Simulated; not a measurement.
Db, 105 electrons, occupied as [Rn] 5f14 6d2.5 7s2 7p0.5 (fractional occupations, a model configuration). All-electron calculation, Dirac Kohn-Sham, PBE, spin-unpolarised, spherical densities, point nucleus; open shells are shared between the two j in proportion to 2j + 1. Program: a radial shooting solver on a logarithmic mesh with Libxc functionals.

Normalised radial functions P(r) = r R(r) (large component), r in bohr:

```
   r/bohr * 6d5/2 (the largest magnitude, 0.661, reaches the edge; | marks zero)
0.0009338                             *
 0.001307                             *
 0.001829                             *
 0.002559                             *
 0.003552                             *
 0.004971                             *
 0.006956                             *
 0.009733                             *
  0.01362                             *
  0.01906                             |*
  0.02667                             | *
  0.03732                             |  *
  0.05222                             |    *
  0.07308                             |     *
   0.1014                             |   *
    0.142                            *|
   0.1986                      *      |
    0.278                       *     |
    0.389                             |    *
   0.5443                             |           *
   0.7617                             |   *
    1.066                *            |
    1.492    *                        |
    2.087  *                          |
    2.921        *                    |
    4.054                *            |
    5.673                       *     |
    7.939                           * |
    11.11                             *
    15.55                             *
```

6d5/2: eigenvalue -3.500 eV, 3 radial nodes at r = 0.132, 0.341, 0.836 bohr, <r> = 2.57 bohr, 90 % of the charge inside 4.10 bohr.

Cost: the run behind this took 0.22 s of wall time on one thread (processor not recorded).
